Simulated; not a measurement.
A set of 12 reactions (group exchange), with CCSD(T)/CBS values in kJ/mol:

```tsv
reaction	ΔE
`[NH2][Al]([OH])[SiH3]` + `O[SiH3]` → `[NH2][Al]([SiH3])[SiH2]O` + H₂O	142.3
`C=C(C)[SeH]` + `CO[SiH3]` → `CO[SiH2][SeH]` + `C=CC`	-101.9
`CCB(F)F` + `C=C[SiH2]N` → `N[SiH2]B(F)F` + `C=CCC`	68.5
`[SeH][SiH]1BS1` + `CBC` → `CBC[SeH]` + `B1[SiH2]S1`	89.9
`FC[SiH]([SiH3])S` + `O[SiH2]F` → `O[SiH2][SiH]([SiH3])S` + `FCF`	186.5
`[OH][GeH2][Br]` + CH₄ → `[CH3][GeH2][Br]` + H₂O	36.7
`OCF` + `N[SiH2]F` → `N[SiH](F)CF` + H₂O	-32.8
`[NH2][AlH][CH]1CC1` + `C=C` → `C=[CH][AlH][NH2]` + `C1CC1`	-2.2
`C=C(C)[SeH]` + `OC1CC1` → `OC1([SeH])CC1` + `C=CC`	-2.5
`[OH][Sn]([OH])([F])[F]` + SiH₄ → `[OH][Sn]([F])([F])[SiH3]` + H₂O	-31.1
`C[Te]C=N` + `[AlH2][SiH3]` → `C[Te][AlH][SiH3]` + `C=N`	-152.8
`[CH3][Ga]([NH2])[NH2]` + CH₄ → `[CH3][Ga]([CH3])[NH2]` + NH₃	51.1
```

Gas-phase electronic energies from the program, PBE0-D4/def2-TZVP geometries. CBS: MP2 limit from def2 TZ/QZ plus the TZ coupled-cluster correction, frozen cores. This one scheme is used for every species. Functionals use def2-TZVPP. B3LYP here is the variant with VWN-RPA as its local correlation; programs differ in this. Elements past krypton have def2 core potentials. For Br, Ga, Ge, Se, Sn, Te outer-core shells are correlated without core-valence functions, which leaves a few kJ/mol of doubt a bond. Scalar relativity is left out up to krypton. Each species was taken in one conformer, which may not be the lowest. Close contacts that the SMILES don't draw, and that count in the energies: Se···B 2.35 Å in `CBC[SeH]`.

Task: Give the mean, mean absolute and largest difference (level minus CCSD(T)/CBS, kJ/mol) for: PBE-D4, B3LYP-D4, ωB97X-V, ωB97M-V, PBE, HF/def2-TZVPP, SCS-MP2/def2-TZVPP, CCSD/def2-TZVPP, CCSD(T)/def2-TZVPP, MP2/def2-QZVPP, SCS-MP2/def2-QZVPP, HF/CBS(def2), MP2/CBS(def2), CCSD/CBS(def2). (Best estimate.)

Result: The calculation gave: 
```json
{"level": "PBE-D4", "mean": "-4.9", "mean absolute": "9.2", "largest": "-30.3"}
{"level": "B3LYP-D4", "mean": "1.5", "mean absolute": "4.5", "largest": "10.4"}
{"level": "ωB97X-V", "mean": "1.6", "mean absolute": "4.5", "largest": "-11.6"}
{"level": "ωB97M-V", "mean": "1.8", "mean absolute": "3.0", "largest": "6.8"}
{"level": "PBE", "mean": "-3.8", "mean absolute": "9.1", "largest": "-27.1"}
{"level": "HF/def2-TZVPP", "mean": "8.3", "mean absolute": "11.8", "largest": "24.2"}
{"level": "SCS-MP2/def2-TZVPP", "mean": "5.0", "mean absolute": "6.1", "largest": "14.2"}
{"level": "CCSD/def2-TZVPP", "mean": "1.7", "mean absolute": "3.0", "largest": "7.9"}
{"level": "CCSD(T)/def2-TZVPP", "mean": "1.0", "mean absolute": "3.6", "largest": "7.0"}
{"level": "MP2/def2-QZVPP", "mean": "2.9", "mean absolute": "3.2", "largest": "11.2"}
{"level": "SCS-MP2/def2-QZVPP", "mean": "4.7", "mean absolute": "5.0", "largest": "13.7"}
{"level": "HF/CBS(def2)", "mean": "9.2", "mean absolute": "12.3", "largest": "25.6"}
{"level": "MP2/CBS(def2)", "mean": "2.2", "mean absolute": "3.1", "largest": "10.4"}
{"level": "CCSD/CBS(def2)", "mean": "0.7", "mean absolute": "1.6", "largest": "4.2"}
```

The largest T1 diagnostic in the set is 0.017, for `B1[SiH2]S1` (customary mark 0.02).

CCSD(T)/CBS is a level of theory with its own doubt, and the functionals carry their triple-zeta basis error, so these figures describe this set and don't rank the functionals.

Wall times of runs on species here (3 to 13 atoms): PBE-D4/def2-TZVPP single point (42 runs), 0.25 to 6 s each on 2 to 4 threads; B3LYP-D4/def2-TZVPP single point (42 runs), 0.25 to 11 s each on 2 to 4 threads; B97M-V/def2-TZVPP single point (36 runs), 0.55 to 21 s each on 2 to 4 threads; CCSD(T)/def2-QZVPP single point (8 runs), 1.4 to 21 s each on 2 threads, plus one NVIDIA H100 GPU for 2 of the runs; PBE0-D4/def2-TZVP relaxation (42 runs), 0.8 s to 1.9 min each on 2 to 4 threads; PBE0-D4/def2-TZVP vibrational analysis (36 runs), 0.8 s to 5.3 min each on 2 to 4 threads. They ran on various AMD EPYC, Arm Neoverse and Intel Xeon processors (where recorded). Some hosts and some GPUs were shared, so the times are rough. The program was a development build.
